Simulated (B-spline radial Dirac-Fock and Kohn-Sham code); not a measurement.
## Ionisation of each subshell: Cf¹²⁺

System: Cf¹²⁺, [Xe] 4f14 5d10 5f4 6s2 6p2; nuclear rms radius 5.8435 fm (A = 251).

Method: multi-electron Dirac-Fock with separately optimised hole states, Breit and Lamb-shift corrections added in first order. Computed with a B-spline atomic structure program. No correlation. Energies are counted from the vacuum level.

All terms are in eV, carry their sign (relaxation lowers the binding energy) and add up to the binding energy; ⟨r⟩ is the mean radius of the orbital in the initial state.

```tsv
subshell	−ε (Koopmans)	relaxation	Breit	QED	binding energy	⟨r⟩ (bohr)
K	136190.2	-105.57	-599.99	-321.63	135163.0	0.012
L1	26441.7	-61.01	-77.09	-55.52	26248.0	0.051
L2	25537.2	-67.37	-127.76	-6.15	25335.9	0.041
L3	20266.2	-59.88	-64.56	-7.64	20134.1	0.052
M1	7059.4	-32.69	-15.70	-13.01	6998.0	0.133
M2	6646.3	-34.48	-26.36	-1.83	6583.7	0.125
M3	5400.3	-30.39	-12.45	-2.10	5355.4	0.145
M4	4760.2	-34.34	-11.36	0.87	4715.4	0.124
M5	4518.9	-33.04	-7.54	0.29	4478.6	0.130
N1	2068.9	-13.38	-3.78	-3.53	2048.2	0.288
N2	1877.5	-13.64	-6.44	-0.41	1857.0	0.286
N3	1538.1	-11.59	-2.61	-0.50	1523.4	0.323
N4	1236.4	-12.00	-2.04	0.27	1222.6	0.317
N5	1175.1	-11.42	-1.09	0.13	1162.7	0.328
N6	777.1	-12.52	-0.18	0.26	764.7	0.312
N7	760.5	-12.21	0.25	0.20	748.8	0.317
O1	648.3	-3.85	-0.93	-0.92	642.6	0.590
O2	567.2	-3.72	-1.54	-0.08	561.9	0.609
O3	479.8	-2.89	-0.54	-0.10	476.2	0.681
O4	356.6	-2.50	-0.33	0.08	353.8	0.736
O5	342.9	-2.29	-0.12	0.05	340.5	0.760
O6,7	207.6	-1.40	0.11	0.05	206.3	0.924
P1	246.1	-0.57	-0.25	-0.26	245.0	1.167
P2,3	203.6	-0.37	-0.23	-0.02	203.0	1.365
```

For the deepest level, K (1s), the Breit terms make up -0.444 % of the binding energy, QED -0.238 % and orbital relaxation -0.078 %.

Going to the tabulated ground configuration of the next ion removes an electron from O6,7 (5f), computed at 206.3 eV. NIST lists 225 ± 11 eV as the ionisation energy of this species (theoretical), +18.68 eV from the computed value. Where a p, d or f shell is open in either ion the computed value averages over both j values and all terms, while the table refers to the lowest levels; that difference holds spin-orbit splitting (largest in heavy or highly charged ions), term energies where several electrons share open shells, and correlation, and it can reach 10 % or more.
